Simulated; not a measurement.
Question: These are the eigenvalues of the occupied orbitals of an atom or ion with whole-number occupations (eV). Method: scalar-relativistic Kohn-Sham, PBE, spin-polarised, spherical densities, finite nucleus; Fermi nuclear charge, rms radius of each element as measured or else 0.836 A^(1/3) + 0.57 fm; computed with a radial shooting solver on a logarithmic mesh with Libxc functionals.

1s down: -112895.7
1s up: -112895.7
2s up: -21028.83
2s down: -21028.83
2p up: -17548.78
2p down: -17548.78
3s up: -5294.581
3s down: -5294.428
3p up: -4325.137
3p down: -4324.979
3d up: -3466.775
3d down: -3466.654
4s up: -1344.255
4s down: -1344.153
4p up: -1027.223
4p down: -1027.139
4d up: -702.3128
4d down: -702.2224
4f up: -356.1702
4f down: -356.0237
5s up: -301.6373
5s down: -301.1150
5p up: -204.4710
5p down: -203.7486
5d up: -100.7913
5d down: -99.8288
6s up: -53.3937
6s down: -52.2510
6p up: -29.9794
6p down: -29.0580
5f up: -9.9800
7s up: -9.8314
7s down: -9.6084

Which element is it, and in what charge state? The configuration may be excited.

Answer: Z = 91, protactinium, charge +1: Pa+ in [Hg] 5f2 6p(up 3, down 3) 7s2. The list shows which subshells hold electrons but not how many an open one holds; the 1s level, -4148.8 hartree, gives Z - s = 91.1 by -(Z - s)^2/2, which with screening and relativity narrows Z to a few neighbours, and the depths of the outer levels then fix element, charge and occupations together.

Run time: the run behind this took 0.45 s on one thread (processor not recorded).
